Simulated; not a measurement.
Kinetic energies: the exact non-interacting value of the Kohn-Sham orbitals and orbital-free approximations, as 100 (|E| - |E exact|)/|E exact|, negative where the magnitude is too small. Species: Og [Rn] 5f14 6d10 7s2 7p6; Kr [Kr]. All-electron calculation, non-relativistic Kohn-Sham, exchange-only LDA, spin-polarised, spherical densities, point nucleus. Program: a radial shooting solver on a logarithmic mesh with Libxc functionals. Every spin shell is full or empty, so the densities are truly spherical. Functionals are evaluated on that one density, not self-consistently.

functional            Og       Kr
exact (hartree)  46303.5  2746.87
Thomas-Fermi       -4.08    -5.88
von Weizsacker    -68.96   -53.71
TF + vW           +26.96   +40.41
TF + vW/5          +2.13    +3.38
LC94               +0.03    +0.03
APBEK              +0.03    +0.10
revAPBEK           +0.15    +0.32
Perdew 92          -0.62    -0.73
Thakkar            -0.89    -0.49
Pearson            -0.74    -1.07
LKT               +13.74   +21.73
PG1               +10.67   +17.16
DePristo-Kress     -0.22    -0.09
Ernzerhof          -0.46    -0.40

Of two timed runs behind this, the shorter took 0.25 s of wall time and the longer 0.52 s, on one thread (processor not recorded).
